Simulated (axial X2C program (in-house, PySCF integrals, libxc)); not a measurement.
## AtS: from the spin-free to the two-component result

Calculated with an in-house all-electron X2C program for linear molecules (integrals from PySCF). Spin-free means the one-electron spin-free X2C Hamiltonian; two-component (2c) means X2C with spin–orbit coupling and atomic mean-field two-electron Coulomb and Gaunt terms, so the difference of the two also holds small scalar two-electron terms. Basis: At dyall-cv3z [12s14p10d5f1g], S dyall-av3z [9s8p3d2f] (cores contracted in-house); Gaussian nuclei, density fitting, unrestricted open shells. Masses: At 209.987 u, S 31.972 u.

Spin-free state: M_S = 1/2, Λ = 1 (beyond evenly filled blocks: π+α, π+β, π-α); fragments At + S.

```tsv
level	Re (Å)	ωe (cm⁻¹)	De (eV)	μ (D)
PBE0	2.393	385.2	2.267	-1.74
PW91	2.418	369.3	2.618	-1.96
```

Dipoles are positive if S is the positive end.

Question: Within this multiplet, which Ω should lie lowest by the rule for regular and inverted multiplets?

Answer: The open π shell holds three electrons, one hole, so the multiplet is inverted: Ω = Λ + 1/2 = 3/2. The PBE0 2c search agrees.

Two-component determinant lowest at the distance of the search:

Ω = 3/2 (⟨Sz⟩ = 0.52, ⟨Lz⟩ = 0.98 at PBE0); fragments At + S.

| level | Re (Å) | ωe (cm⁻¹) | De (eV) | μ (D) |
| --- | --- | --- | --- | --- |
| PBE0 | 2.410 | 369.6 | 1.987 | -2.76 |
| PW91 | 2.442 | 349.5 | 2.369 | -2.92 |

Question: From the two tables, how do the constants change at the PBE0 level (2c against spin-free)?

Answer: At the PBE0 level Re rises by 0.017 Å and ωe drops by 15.6 cm⁻¹; De is not compared, since the atomic limits differ or miss part of their spin–orbit lowering.

One determinant describes the state; a PBE0 search over occupations chose it and may have missed a lower one. Dissociation energies refer to the lowest single-determinant-based atoms at the same level and basis. Density functionals use the spin component along the axis (collinear). In 2c an atomic determinant is not the ground J level, so De misses part of the atomic spin–orbit lowering. This holds for PBE0, PW91. The functionals have no current-density term, which raises determinants with orbital currents, atoms included.

Run times: 4 timed runs behind this (inputs of 2 atoms) took 3.5 to 12 s of wall time each, on one thread of Arm Neoverse V1. The hosts were shared with other jobs.
